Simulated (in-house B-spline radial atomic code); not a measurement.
Ionisation energies along the 84-electron series, configuration [Xe] 4f14 5d10 6s2 6p4, as differences of self-consistent energies. NIST's values go from ground level to ground level; the uncertainty of those that are theory runs from under 0.1 % in few-electron ions to several per cent in heavy many-electron ones. Computed with an all-electron radial atomic-structure program (B-spline basis): non-relativistic Hartree-Fock, average of the configuration, point nuclei.

This level leaves out relativity, spin-orbit splitting included, which matters for heavy ions.

```json
{"ion": "Po", "configuration after": "[Xe] 4f14 5d10 6s2 6p3", "ionisation energy (eV)": "8.53", "IE/(q+1)² (eV)": "8.5321", "-ε less Coulomb ΔSCF (eV)": "0.5206", "tabulated value (eV)": "8.41807", "tabulated kind": "measured", "computed minus tabulated (eV)": "0.11"}
{"ion": "At+", "configuration after": "[Xe] 4f14 5d10 6s2 6p3", "ionisation energy (eV)": "17.77", "IE/(q+1)² (eV)": "4.4413", "-ε less Coulomb ΔSCF (eV)": "0.45002", "tabulated value (eV)": "17.88", "tabulated kind": "semi-empirical", "computed minus tabulated (eV)": "-0.11"}
{"ion": "Rn2+", "configuration after": "[Xe] 4f14 5d10 6s2 6p3", "ionisation energy (eV)": "28.43", "IE/(q+1)² (eV)": "3.1587", "-ε less Coulomb ΔSCF (eV)": "0.40934", "tabulated value (eV)": "29.4", "tabulated kind": "semi-empirical", "computed minus tabulated (eV)": "-0.97"}
{"ion": "Fr3+", "configuration after": "[Xe] 4f14 5d10 6s2 6p3", "ionisation energy (eV)": "40.35", "IE/(q+1)² (eV)": "2.5218", "-ε less Coulomb ΔSCF (eV)": "0.38299", "tabulated value (eV)": "39.1", "tabulated kind": "tabulated theory", "computed minus tabulated (eV)": "1.25"}
{"ion": "Ra4+", "configuration after": "[Xe] 4f14 5d10 6s2 6p3", "ionisation energy (eV)": "53.42", "IE/(q+1)² (eV)": "2.1368", "-ε less Coulomb ΔSCF (eV)": "0.36474", "tabulated value (eV)": "52.9", "tabulated kind": "tabulated theory", "computed minus tabulated (eV)": "0.52"}
{"ion": "Ac5+", "configuration after": "[Xe] 4f14 5d10 6s2 6p3", "ionisation energy (eV)": "67.57", "IE/(q+1)² (eV)": "1.877", "-ε less Coulomb ΔSCF (eV)": "0.3515", "tabulated value (eV)": "67", "tabulated kind": "tabulated theory", "computed minus tabulated (eV)": "0.57"}
{"ion": "Th6+", "configuration after": "[Xe] 4f14 5d10 6s2 6p3", "ionisation energy (eV)": "82.75", "IE/(q+1)² (eV)": "1.6888", "-ε less Coulomb ΔSCF (eV)": "0.34158", "tabulated value (eV)": "82", "tabulated kind": "tabulated theory", "computed minus tabulated (eV)": "0.75"}
{"ion": "Pa7+", "configuration after": "[Xe] 4f14 5d10 6s2 6p3", "ionisation energy (eV)": "98.92", "IE/(q+1)² (eV)": "1.5457", "-ε less Coulomb ΔSCF (eV)": "0.33398", "tabulated value (eV)": "98.9", "tabulated kind": "tabulated theory", "computed minus tabulated (eV)": "0.02"}
{"ion": "U8+", "configuration after": "[Xe] 4f14 5d10 6s2 6p3", "ionisation energy (eV)": "116.06", "IE/(q+1)² (eV)": "1.4328", "-ε less Coulomb ΔSCF (eV)": "0.32803", "tabulated value (eV)": "116", "tabulated kind": "tabulated theory", "computed minus tabulated (eV)": "0.06"}
```

Question: How far is this level of theory from the measured and semi-empirical values?

Answer: Over those 3 rows the differences run from -0.971 to +0.114 eV (mean absolute value 0.4 eV). The calculation leaves out relativity, correlation and, in open shells, the multiplet splittings that an average leaves out.

Time and hardware: 18 timed runs behind this needed 0.09 to 0.16 s of wall time each (median 0.12 s), on one thread (processor not recorded).
